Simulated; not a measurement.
Values are calculated unless marked as measured or tabulated.
All-electron atom: Bh4+ in [Rn] 5f14 6d3 (the NIST ground configuration).

Level of theory: scalar-relativistic Kohn-Sham, r2SCAN, spin-polarised, spherical densities, finite nucleus; open shells are filled with parallel spins first (spin-orbit coupling, left out, can overturn this in heavy ions); meta-GGA in the generalised Kohn-Sham scheme; Fermi nuclear charge, rms radius 5.97 fm (estimated from 0.836 A^(1/3) + 0.57 fm) (a radial shooting solver on a logarithmic mesh with Libxc functionals).

Energy parts (eV):
part                       energy
total                 -1128776.49
kinetic                1439804.80
electron-nucleus      -2955520.45
Hartree                 403912.81
exchange-correlation    -16973.65

Orbitals (lengths in bohr, moments of r in powers of bohr):
orbital  occ.  eigenvalue (eV)      <r^2>   <1/r>
1s down     1        -170079.3  0.0001649   166.9
1s up       1        -170079.3  0.0001649   166.9
2s up       1        -33936.35   0.002411   39.44
2s down     1        -33936.20   0.002411   39.44
2p up       3        -26307.42   0.002397   29.47
2p down     3        -26307.30   0.002397   29.47
3s up       1        -9021.236    0.01558   14.23
3s down     1        -9021.228    0.01558   14.23
3p up       3        -6965.684    0.01807   11.51
3p down     3        -6965.672    0.01807   11.51
3d up       5        -5588.983    0.01534   10.43
3d down     5        -5588.910    0.01534   10.43
4s up       1        -2543.160    0.06988   6.227
4s down     1        -2543.079    0.06988   6.227
4p up       3        -1875.163    0.08609   5.200
4p down     3        -1875.110    0.08609   5.200
4d up       5        -1348.172    0.09296   4.666
4d down     5        -1348.093    0.09295   4.666
4f up       7        -840.9496    0.08551   4.312
4f down     7        -840.8662    0.08550   4.312
5s up       1        -656.3336     0.2774   2.908
5s down     1        -656.0590     0.2775   2.908
5p up       3        -439.0081     0.3649   2.425
5p down     3        -438.7978     0.3651   2.424
5d up       5        -251.4898     0.4779   2.061
5d down     5        -251.3302     0.4777   2.060
6s up       1        -141.3749      1.245   1.277
6s down     1        -140.4650      1.226   1.288
6p up       3         -86.9901      1.935  0.9873
6p down     3         -84.8061      1.883   1.004
5f up       7         -78.9551     0.8089   1.577
5f down     7         -78.4889     0.7935   1.586
6d up       3         -43.3955      3.662  0.7013
6d down     0         -39.9291      3.646  0.7101

The highest occupied level is 6d up at -43.395 eV. Summed over all electrons, <r^2> = 46.75 bohr^2, which gives a Langevin (diamagnetic) susceptibility term of -37 x 10^-6 cm^3/mol. Spin moment in Bohr magnetons: 3. The electron density at the nucleus is 2.566e+07 e/bohr^3 (large components only). The spin density at the nucleus is -154.1 e/bohr^3 (1s 0.0, 2s -10.8, 3s 5.5, 4s 11.2, 5s 0.8, 6s -160.8). For comparison, the ionisation energy in NIST's Atomic Spectra Database is 49.0 eV (semi-empirical). In exact Kohn-Sham theory the highest level is minus the ionisation energy, but local and semilocal functionals leave it too shallow, through self-interaction and a potential that decays too fast; potentials with the right tail come closer.

Cost: the calculation behind this needed 0.29 s (wall time) on one thread (processor not recorded).
